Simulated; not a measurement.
The gradient vanishes at this geometry of [InI2]+.

```xyz
3

In     0.1432    -0.8775    -1.1404
I     -0.1839     1.8040    -0.4945
I      0.0408    -0.9265     1.6349
```
Charge +1, spin multiplicity 3.

### Question
A frequency calculation with r2SCAN/def2-TZVP with def2 ECPs, unrestricted follows. What does it show?

### Answer
Minimum. Harmonic wavenumbers (cm⁻¹): 70, 141, 170. At this level the state lies 32.7 kcal/mol above the end found at multiplicity 1. At this point <S²> = 2.01. Spin–orbit coupling is left out, which matters for heavy atoms.
